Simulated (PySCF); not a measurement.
BH₂N. Atoms are numbered in the order given.

```xyz
4

B      0.0000     0.0000     0.6917
N      0.0000     0.0000    -0.5412
H      0.0000     0.0000     1.8633
H      0.0000     0.0000    -1.5331
```

The structure is a stationary point at PBE0-D3(BJ)/def2-TZVPD.

All values below come from r2SCAN/def2-TZVPD run with PySCF.

Mulliken values depend strongly on the basis, most of all with diffuse functions as here. ESP charges are fitted to the potential on shells at 1.4 to 2.0 van der Waals radii. Atomic charges (e):

```tsv
atom	meta-Löwdin	ESP fit	IAO	Mulliken
B1	0.03	[?]	0.10	-0.54
N2	-0.37	[?]	-0.47	0.20
H3	0.05	[?]	0.05	0.06
H4	0.28	[?]	0.31	0.28
```

Question: Fill in the missing entries. (Estimate from the structure and the level; the computed values follow.)

Answer: 
- B1, ESP fit: 0.28
- N2, ESP fit: -0.76
- H3, ESP fit: 0.04
- H4, ESP fit: 0.44
